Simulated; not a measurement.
All-electron atom: Pu14+ in [Hg]. Calculated with a radial shooting solver on a logarithmic mesh with Libxc functionals: non-relativistic Kohn-Sham, B86b exchange with PBE correlation, spin-polarised, spherical densities, point nucleus; relativity is left out, which matters for an element this heavy.

Normalised radial functions P(r) = r R(r), r in bohr:

```
   r/bohr * 5s, o 5p, + 5d (the largest magnitude, 1.46, reaches the edge; | marks zero, & curves that meet)
 0.000534                             &*
0.0007122                             &*
0.0009424                             &*
 0.001257                             & *
 0.001676                             & *
 0.002236                             &  *
 0.002958                             &  *
 0.003946                             +o  *
 0.005263                             +o   *
 0.006963                             +o   *
 0.009287                             + o  *
  0.01239                             +  o*
  0.01652                             |+*  o
  0.02186                            *|+    o
  0.02916                        *    | +     o
  0.03889                      *      |   +  o
  0.05145                      *      |   o  +
  0.06862                          *o |        +
  0.09153                     o       |     *   +
   0.1221                  o          |     +    *
   0.1615                         o  +|     *
   0.2154                  +  *       |        o
   0.2873             * +             |              o
   0.3802                       *+    |     o
   0.5071               o             |           +   *
   0.6763   o                         |                       +  *
    0.902        o                    |                   * +
    1.193                    o        |       *   +
    1.592                           o | * +
    2.123                             &+
    2.809                             &
    3.747                             &
```

5s: eigenvalue -490.91 eV, 4 radial nodes at r = 0.0204, 0.0755, 0.186, 0.413 bohr, <r> = 0.717 bohr, 90 % of the charge inside 1.00 bohr. 5p: eigenvalue -437.66 eV, 3 radial nodes at r = 0.0644, 0.178, 0.414 bohr, <r> = 0.741 bohr, 90 % of the charge inside 1.05 bohr. 5d: eigenvalue -343.12 eV, 2 radial nodes at r = 0.155, 0.414 bohr, <r> = 0.801 bohr, 90 % of the charge inside 1.15 bohr.

Timing: the run behind this took 0.27 s of wall time on one thread (processor not recorded).
